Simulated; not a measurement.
Nudged elastic band run: Cl2H6HfN3

Input file:

```yaml
crystal:
  periodic: [false, false, false]
  atoms:
    - { symbol: Hf, position_ang: [-0.325059, -0.193554, 0.773456] }
    - { symbol: Cl, position_ang: [-2.536464, 0.01166, 1.728038] }
    - { symbol: "N", position_ang: [1.537264, 0.047332, -0.421835] }
    - { symbol: H, position_ang: [2.382238, 0.497157, -0.035862] }
    - { symbol: H, position_ang: [1.597058, 0.11895, -1.448941] }
    - { symbol: "N", position_ang: [-0.412438, 1.709733, -0.203542] }
    - { symbol: H, position_ang: [-0.574086, 1.890229, -1.202802] }
    - { symbol: H, position_ang: [-0.146905, 2.598849, 0.244993] }
    - { symbol: "N", position_ang: [-0.778192, -1.735936, -0.473841] }
    - { symbol: H, position_ang: [-1.699456, -2.189263, -0.497072] }
    - { symbol: H, position_ang: [-0.104843, -2.317643, -0.984791] }
    - { symbol: Cl, position_ang: [1.067883, -0.437515, 2.719501] }
magnetization:
  spin_polarized: true
  initial_magnetization: 1
basis:
  gaussian: { orbitals: def2-SVP }
hamiltonian:
  xc: pbe
neb:
  order_check: false
  images: 7
  f_tol: 0.05
  max_iterations: 60
  final_atoms:
    - { symbol: Hf, position_ang: [-0.28368116, 0.02080118, 0.64773703] }
    - { symbol: Cl, position_ang: [1.62838069, 0.58371249, 2.16441225] }
    - { symbol: "N", position_ang: [1.71449899, -0.0983492, -0.42119723] }
    - { symbol: H, position_ang: [2.34946724, -0.91307572, -0.46068378] }
    - { symbol: H, position_ang: [2.29620862, 0.73951231, -0.58233521] }
    - { symbol: "N", position_ang: [-0.99806266, 1.67112343, -0.30534321] }
    - { symbol: H, position_ang: [-1.41781813, 1.72672965, -1.23937664] }
    - { symbol: H, position_ang: [-1.11603886, 2.58136791, 0.15871902] }
    - { symbol: "N", position_ang: [-0.68143731, -1.61514336, -0.51721515] }
    - { symbol: H, position_ang: [-1.55450635, -2.15130608, -0.43113983] }
    - { symbol: H, position_ang: [-0.09170587, -2.05501946, -1.23107668] }
    - { symbol: Cl, position_ang: [-1.8383052, -0.49035415, 2.41480143] }
  initial_path:
    images:
      - { positions_ang: [[-0.325059, -0.193554, 0.773456], [-2.536464, 0.01166, 1.728038], [1.537264, 0.047332, -0.421835], [2.382238, 0.497157, -0.035862], [1.597058, 0.11895, -1.448941], [-0.412438, 1.709733, -0.203542], [-0.574086, 1.890229, -1.202802], [-0.146905, 2.598849, 0.244993], [-0.778192, -1.735936, -0.473841], [-1.699456, -2.189263, -0.497072], [-0.104843, -2.317643, -0.984791], [1.067883, -0.437515, 2.719501]] }
      - { positions_ang: [[-0.24336835, -0.14489401, 0.58010799], [-1.97354145, -0.03627666, 1.98334025], [1.6905728, 0.03828295, -0.44558418], [2.45024951, 0.14735978, -0.20354189], [1.86714254, 0.32149385, -1.23046459], [-0.54353203, 1.74916857, -0.33170902], [-0.91125724, 1.88005513, -1.17834507], [-0.21050587, 2.64442577, 0.01591212], [-0.82815969, -1.73470156, -0.59479317], [-1.6713823, -2.23703208, -0.46840167], [-0.2884352, -2.21646276, -1.2367599], [0.66921726, -0.41141999, 3.30754113]] }
      - { positions_ang: [[-0.16167771, -0.09623403, 0.38675999], [-1.41061889, -0.08421332, 2.23864249], [1.84388161, 0.02923391, -0.46933337], [2.51826103, -0.20243743, -0.37122178], [2.13722709, 0.52403771, -1.01198818], [-0.67462606, 1.78860414, -0.45987605], [-1.24842847, 1.86988126, -1.15388814], [-0.27410673, 2.69000254, -0.21316876], [-0.87812738, -1.73346712, -0.71574533], [-1.6433086, -2.28480116, -0.43973133], [-0.4720274, -2.11528252, -1.4887288], [0.27055153, -0.38532498, 3.89558125]] }
      - { positions_ang: [[-0.07998706, -0.04757404, 0.19341198], [-0.84769634, -0.13214998, 2.49394474], [1.99719041, 0.02018486, -0.49308255], [2.58627254, -0.55223465, -0.53890167], [2.40731163, 0.72658156, -0.79351176], [-0.8057201, 1.82803971, -0.58804307], [-1.58559971, 1.85970739, -1.12943121], [-0.3377076, 2.73557931, -0.44224964], [-0.92809507, -1.73223269, -0.8366975], [-1.6152349, -2.33257024, -0.411061], [-0.6556196, -2.01410228, -1.74069769], [-0.12811421, -0.35922997, 4.48362138]] }
      - { positions_ang: [[0.00170359, 0.00108595, 6.397e-05], [-0.28477379, -0.18008664, 2.74924698], [2.15049921, 0.01113582, -0.51683174], [2.65428406, -0.90203186, -0.70658156], [2.67739618, 0.92912542, -0.57503535], [-0.93681413, 1.86747528, -0.7162101], [-1.92277094, 1.84953352, -1.10497428], [-0.40130846, 2.78115608, -0.67133052], [-0.97806276, -1.73099825, -0.95764967], [-1.5871612, -2.38033932, -0.38239066], [-0.8392118, -1.91292204, -1.99266659], [-0.52677995, -0.33313496, 5.07166151]] }
      - { positions_ang: [[-0.0696426, 0.00601476, 0.16198224], [0.19351483, 0.01086314, 2.6030383], [2.04149916, -0.01623544, -0.49292311], [2.57807985, -0.90479283, -0.64510712], [2.58209929, 0.88172214, -0.57686032], [-0.95212626, 1.81838732, -0.61349338], [-1.79653274, 1.81883255, -1.13857487], [-0.57999106, 2.73120904, -0.46381814], [-0.9039064, -1.70203453, -0.84754104], [-1.57899749, -2.32308101, -0.39457795], [-0.65233532, -1.94844639, -1.80226911], [-0.85466126, -0.37243976, 4.40744649]] }
      - { positions_ang: [[-0.14098879, 0.01094356, 0.3239005], [0.67180345, 0.20181293, 2.45682961], [1.9324991, -0.04360669, -0.46901448], [2.50187565, -0.90755379, -0.58363267], [2.4868024, 0.83431886, -0.57868528], [-0.96743839, 1.76929936, -0.51077665], [-1.67029454, 1.78813159, -1.17217546], [-0.75867366, 2.68126199, -0.25630575], [-0.82975003, -1.6730708, -0.73743241], [-1.57083378, -2.2658227, -0.40676525], [-0.46545884, -1.98397075, -1.61187163], [-1.18254257, -0.41174455, 3.74323147]] }
      - { positions_ang: [[-0.21233497, 0.01587237, 0.48581877], [1.15009207, 0.39276271, 2.31062093], [1.82349905, -0.07097795, -0.44510585], [2.42567145, -0.91031476, -0.52215823], [2.39150551, 0.78691559, -0.58051025], [-0.98275053, 1.72021139, -0.40805993], [-1.54405633, 1.75743062, -1.20577605], [-0.93735626, 2.63131495, -0.04879337], [-0.75559367, -1.64410708, -0.62732378], [-1.56267007, -2.20856439, -0.41895254], [-0.27858236, -2.0194951, -1.42147416], [-1.51042388, -0.45104935, 3.07901645]] }
      - { positions_ang: [[-0.28368116, 0.02080118, 0.64773703], [1.62838069, 0.58371249, 2.16441225], [1.71449899, -0.0983492, -0.42119723], [2.34946724, -0.91307572, -0.46068378], [2.29620862, 0.73951231, -0.58233521], [-0.99806266, 1.67112343, -0.30534321], [-1.41781813, 1.72672965, -1.23937664], [-1.11603886, 2.58136791, 0.15871902], [-0.68143731, -1.61514336, -0.51721515], [-1.55450635, -2.15130608, -0.43113983], [-0.09170587, -2.05501946, -1.23107668], [-1.8383052, -0.49035415, 2.41480143]] }
```

Run as:

```bash
$ dft run input.yaml --threads 4 --pin off --max-ram 5120MiB --backend cpu --events-out ev --progress --plain --runs-dir out
```

Output, in part (warnings, iteration lines):

```
NEB end point (image 0): max|allowed force component| = 1.472e-2 eV/Å (the criterion of neb.relax_end_points is 1.000e-2)
NEB end point (image 8): max|allowed force component| = 2.367e-2 eV/Å (the criterion of neb.relax_end_points is 1.000e-2)
NEB iter   1: max|band force component| = 4.252e1 eV/Å  barrier→ = 10.1654 eV  barrier← = 10.0265 eV  Δτ_max = 0.2000 Å  (863 SCF iters)
NEB iter   2: max|band force component| = 6.560e0 eV/Å  barrier→ = 3.3280 eV  barrier← = 3.1891 eV  Δτ_max = 0.2000 Å  (358 SCF iters)
NEB iter   3: max|band force component| = 3.101e0 eV/Å  barrier→ = 2.0299 eV  barrier← = 1.8909 eV  Δτ_max = 0.2000 Å  (333 SCF iters)
NEB iter   4: max|band force component| = 1.176e0 eV/Å  barrier→ = 1.7568 eV  barrier← = 1.6179 eV  Δτ_max = 0.2000 Å  (306 SCF iters)
NEB iter   5: max|band force component| = 8.476e-1 eV/Å  barrier→ = 1.7112 eV  barrier← = 1.5722 eV  Δτ_max = 0.1996 Å  (302 SCF iters)
NEB iter   6: max|band force component| = 5.783e-1 eV/Å  barrier→ = 1.6848 eV  barrier← = 1.5458 eV  Δτ_max = 0.2000 Å  (301 SCF iters)
NEB iter   7: max|band force component| = 6.178e-1 eV/Å  barrier→ = 1.6806 eV  barrier← = 1.5416 eV  Δτ_max = 0.1003 Å  (299 SCF iters)
NEB iter   8: max|band force component| = 3.248e-1 eV/Å  barrier→ = 1.6717 eV  barrier← = 1.5328 eV  CI = image 5  Δτ_max = 0.0989 Å  (282 SCF iters)
NEB iter   9: max|band force component| = 2.258e-1 eV/Å  barrier→ = 1.6829 eV  barrier← = 1.5440 eV  CI = image 5  Δτ_max = 0.1003 Å  (274 SCF iters)
NEB iter  10: max|band force component| = 1.608e-1 eV/Å  barrier→ = 1.6912 eV  barrier← = 1.5522 eV  CI = image 5  Δτ_max = 0.1008 Å  (285 SCF iters)
NEB iter  11: max|band force component| = 2.088e-1 eV/Å  barrier→ = 1.6974 eV  barrier← = 1.5585 eV  CI = image 5  Δτ_max = 0.0503 Å  (287 SCF iters)
NEB iter  12: max|band force component| = 1.708e-1 eV/Å  barrier→ = 1.6996 eV  barrier← = 1.5607 eV  CI = image 5  Δτ_max = 0.0503 Å  (275 SCF iters)
NEB iter  13: max|band force component| = 1.331e-1 eV/Å  barrier→ = 1.7003 eV  barrier← = 1.5614 eV  CI = image 5  Δτ_max = 0.0503 Å  (273 SCF iters)
NEB iter  14: max|band force component| = 1.521e-1 eV/Å  barrier→ = 1.6991 eV  barrier← = 1.5601 eV  CI = image 5  Δτ_max = 0.0250 Å  (272 SCF iters)
NEB iter  15: max|band force component| = 1.231e-1 eV/Å  barrier→ = 1.6976 eV  barrier← = 1.5587 eV  CI = image 5  Δτ_max = 0.0250 Å  (276 SCF iters)
NEB iter  16: max|band force component| = 8.315e-2 eV/Å  barrier→ = 1.6970 eV  barrier← = 1.5581 eV  CI = image 5  Δτ_max = 0.0250 Å  (276 SCF iters)
NEB iter  17: max|band force component| = 4.236e-2 eV/Å  barrier→ = 1.6958 eV  barrier← = 1.5569 eV  CI = image 5  Δτ_max = 0.0501 Å  (278 SCF iters)
NEB iter  18: max|band force component| = 8.018e-2 eV/Å  barrier→ = 1.6924 eV  barrier← = 1.5535 eV  CI = image 5  Δτ_max = 0.1007 Å  (41 SCF iters)
NEB iter  19: max|band force component| = 8.004e-2 eV/Å  barrier→ = 1.6839 eV  barrier← = 1.5450 eV  CI = image 5  Δτ_max = 0.1008 Å  (278 SCF iters)
NEB iter  20: max|band force component| = 1.182e-1 eV/Å  barrier→ = 1.6737 eV  barrier← = 1.5348 eV  CI = image 5  Δτ_max = 0.0502 Å  (277 SCF iters)
NEB iter  21: max|band force component| = 1.321e-1 eV/Å  barrier→ = 1.6683 eV  barrier← = 1.5294 eV  CI = image 5  Δτ_max = 0.0250 Å  (276 SCF iters)
NEB iter  22: max|band force component| = 1.173e-1 eV/Å  barrier→ = 1.6655 eV  barrier← = 1.5266 eV  CI = image 5  Δτ_max = 0.0250 Å  (275 SCF iters)
NEB iter  23: max|band force component| = 1.154e-1 eV/Å  barrier→ = 1.6627 eV  barrier← = 1.5237 eV  CI = image 5  Δτ_max = 0.0250 Å  (280 SCF iters)
NEB iter  24: max|band force component| = 7.412e-2 eV/Å  barrier→ = 1.6598 eV  barrier← = 1.5209 eV  CI = image 5  Δτ_max = 0.0250 Å  (277 SCF iters)
NEB iter  25: max|band force component| = 8.174e-2 eV/Å  barrier→ = 1.6569 eV  barrier← = 1.5180 eV  CI = image 5  Δτ_max = 0.0502 Å  (278 SCF iters)
NEB iter  26: max|band force component| = 9.242e-2 eV/Å  barrier→ = 1.6510 eV  barrier← = 1.5121 eV  CI = image 5  Δτ_max = 0.0501 Å  (272 SCF iters)
NEB iter  27: max|band force component| = 1.048e-1 eV/Å  barrier→ = 1.6450 eV  barrier← = 1.5061 eV  CI = image 5  Δτ_max = 0.0250 Å  (271 SCF iters)
NEB iter  28: max|band force component| = 9.895e-2 eV/Å  barrier→ = 1.6420 eV  barrier← = 1.5030 eV  CI = image 5  Δτ_max = 0.0250 Å  (280 SCF iters)
NEB iter  29: max|band force component| = 9.645e-2 eV/Å  barrier→ = 1.6389 eV  barrier← = 1.4999 eV  CI = image 5  Δτ_max = 0.0250 Å  (280 SCF iters)
NEB iter  30: max|band force component| = 9.653e-2 eV/Å  barrier→ = 1.6358 eV  barrier← = 1.4968 eV  CI = image 5  Δτ_max = 0.0250 Å  (278 SCF iters)
NEB iter  31: max|band force component| = 1.001e-1 eV/Å  barrier→ = 1.6327 eV  barrier← = 1.4937 eV  CI = image 5  Δτ_max = 0.0250 Å  (281 SCF iters)
NEB iter  32: max|band force component| = 1.014e-1 eV/Å  barrier→ = 1.6295 eV  barrier← = 1.4906 eV  CI = image 5  Δτ_max = 0.0501 Å  (280 SCF iters)
NEB iter  33: max|band force component| = 1.138e-1 eV/Å  barrier→ = 1.6232 eV  barrier← = 1.4842 eV  CI = image 5  Δτ_max = 0.0501 Å  (279 SCF iters)
NEB iter  34: max|band force component| = 1.270e-1 eV/Å  barrier→ = 1.6167 eV  barrier← = 1.4777 eV  CI = image 5  Δτ_max = 0.0501 Å  (283 SCF iters)
NEB iter  35: max|band force component| = 1.468e-1 eV/Å  barrier→ = 1.6101 eV  barrier← = 1.4711 eV  CI = image 5  Δτ_max = 0.0501 Å  (280 SCF iters)
NEB iter  36: max|band force component| = 1.509e-1 eV/Å  barrier→ = 1.6033 eV  barrier← = 1.4644 eV  CI = image 5  Δτ_max = 0.0501 Å  (279 SCF iters)
NEB iter  37: max|band force component| = 1.718e-1 eV/Å  barrier→ = 1.5965 eV  barrier← = 1.4575 eV  CI = image 5  Δτ_max = 0.0501 Å  (279 SCF iters)
NEB iter  38: max|band force component| = 1.852e-1 eV/Å  barrier→ = 1.5895 eV  barrier← = 1.4506 eV  CI = image 5  Δτ_max = 0.0501 Å  (273 SCF iters)
NEB iter  39: max|band force component| = 1.877e-1 eV/Å  barrier→ = 1.5825 eV  barrier← = 1.4436 eV  CI = image 5  Δτ_max = 0.1004 Å  (272 SCF iters)
NEB iter  40: max|band force component| = 1.902e-1 eV/Å  barrier→ = 1.5682 eV  barrier← = 1.4292 eV  CI = image 5  Δτ_max = 0.1006 Å  (280 SCF iters)
NEB iter  41: max|band force component| = 2.599e-1 eV/Å  barrier→ = 1.5535 eV  barrier← = 1.4145 eV  CI = image 5  Δτ_max = 0.1016 Å  (275 SCF iters)
NEB iter  42: max|band force component| = 3.748e-1 eV/Å  barrier→ = 1.5384 eV  barrier← = 1.3995 eV  CI = image 5  Δτ_max = 0.1011 Å  (277 SCF iters)
NEB iter  43: max|band force component| = 5.017e-1 eV/Å  barrier→ = 1.5231 eV  barrier← = 1.3842 eV  CI = image 5  Δτ_max = 0.1008 Å  (279 SCF iters)
NEB iter  44: max|band force component| = 6.206e-1 eV/Å  barrier→ = 1.5074 eV  barrier← = 1.3685 eV  CI = image 5  Δτ_max = 0.1008 Å  (290 SCF iters)
NEB iter  45: max|band force component| = 7.093e-1 eV/Å  barrier→ = 1.4914 eV  barrier← = 1.3525 eV  CI = image 5  Δτ_max = 0.2000 Å  (286 SCF iters)
NEB iter  46: max|band force component| = 6.325e-1 eV/Å  barrier→ = 1.4578 eV  barrier← = 1.3188 eV  CI = image 5  Δτ_max = 0.2000 Å  (318 SCF iters)
NEB iter  47: max|band force component| = 6.449e-1 eV/Å  barrier→ = 1.4179 eV  barrier← = 1.2789 eV  CI = image 5  Δτ_max = 0.1014 Å  (299 SCF iters)
NEB iter  48: max|band force component| = 6.187e-1 eV/Å  barrier→ = 1.3909 eV  barrier← = 1.2519 eV  CI = image 5  Δτ_max = 0.1016 Å  (298 SCF iters)
NEB iter  49: max|band force component| = 5.800e-1 eV/Å  barrier→ = 1.3584 eV  barrier← = 1.2194 eV  CI = image 5  Δτ_max = 0.1013 Å  (303 SCF iters)
NEB iter  50: max|band force component| = 6.364e-1 eV/Å  barrier→ = 1.3207 eV  barrier← = 1.1818 eV  CI = image 5  Δτ_max = 0.0502 Å  (299 SCF iters)
NEB iter  51: max|band force component| = 3.918e-1 eV/Å  barrier→ = 1.2981 eV  barrier← = 1.1592 eV  CI = image 5  Δτ_max = 0.1011 Å  (271 SCF iters)
NEB iter  52: max|band force component| = 4.464e-1 eV/Å  barrier→ = 1.2466 eV  barrier← = 1.1076 eV  CI = image 5  Δτ_max = 0.2000 Å  (285 SCF iters)
NEB iter  53: max|band force component| = 7.497e-1 eV/Å  barrier→ = 1.1622 eV  barrier← = 1.0232 eV  CI = image 5  Δτ_max = 0.1012 Å  (314 SCF iters)
NEB iter  54: max|band force component| = 9.557e-1 eV/Å  barrier→ = 1.1744 eV  barrier← = 1.0354 eV  CI = image 5  Δτ_max = 0.2000 Å  (300 SCF iters)
NEB iter  55: max|band force component| = 1.014e0 eV/Å  barrier→ = 1.1258 eV  barrier← = 0.9869 eV  CI = image 5  Δτ_max = 0.2000 Å  (302 SCF iters)
NEB iter  56: max|band force component| = 9.911e-1 eV/Å  barrier→ = 1.0551 eV  barrier← = 0.9161 eV  CI = image 5  Δτ_max = 0.2000 Å  (300 SCF iters)
NEB iter  57: max|band force component| = 9.266e-1 eV/Å  barrier→ = 0.9641 eV  barrier← = 0.8252 eV  CI = image 5  Δτ_max = 0.2000 Å  (282 SCF iters)
NEB iter  58: max|band force component| = 8.410e-1 eV/Å  barrier→ = 0.8306 eV  barrier← = 0.6916 eV  CI = image 5  Δτ_max = 0.2000 Å  (298 SCF iters)
NEB iter  59: max|band force component| = 5.945e-1 eV/Å  barrier→ = 0.6987 eV  barrier← = 0.5597 eV  CI = image 5  Δτ_max = 0.2000 Å  (284 SCF iters)
NEB iter  60: max|band force component| = 1.107e0 eV/Å  barrier→ = 0.7942 eV  barrier← = 0.6553 eV  CI = image 5  Δτ_max = 0.1024 Å  (306 SCF iters)
Error: NEB band did not converge after 60 iterations: max|band force component| = 1.11e0 eV/Å (threshold 5.0e-2), which iteration 17 met ahead of a move of the climbing image (`neb.f_tol`); raise `neb.max_iterations` in a new run, which can start from the last band evaluated (`neb.initial_path`, …
```

It did not converge within its limit. The band force fell under the threshold earlier too, but the program's further tests of the path sent the band on. The band didn't meet its force threshold, so its energies are provisional: the largest band force was still 1.11 eV/Å, and over the last iterations the top moved between 0.70 and 0.83 eV. Neighbouring images lie up to 1.9 Å apart, so the band is torn or far too coarse. Inner images lie below an end point, which means an intermediate or an end that isn't the lowest structure nearby.

Final band:

| image | path coordinate (Å) | energy (kJ/mol) |
| --- | --- | --- |
| 0 | 0.00 | 0.0 |
| 1 | 1.87 | 14.9 |
| 2 | 3.73 | 6.3 |
| 3 | 5.60 | 8.3 |
| 4 | 7.47 | 29.1 |
| 5 | 9.32 | 76.6 |
| 6 | 10.94 | 16.6 |
| 7 | 12.57 | 12.0 |
| 8 | 14.19 | 13.4 |

Time of the run: 22 min on 4 threads of Arm Neoverse V2 (shared host), peak memory 0.31 GiB.
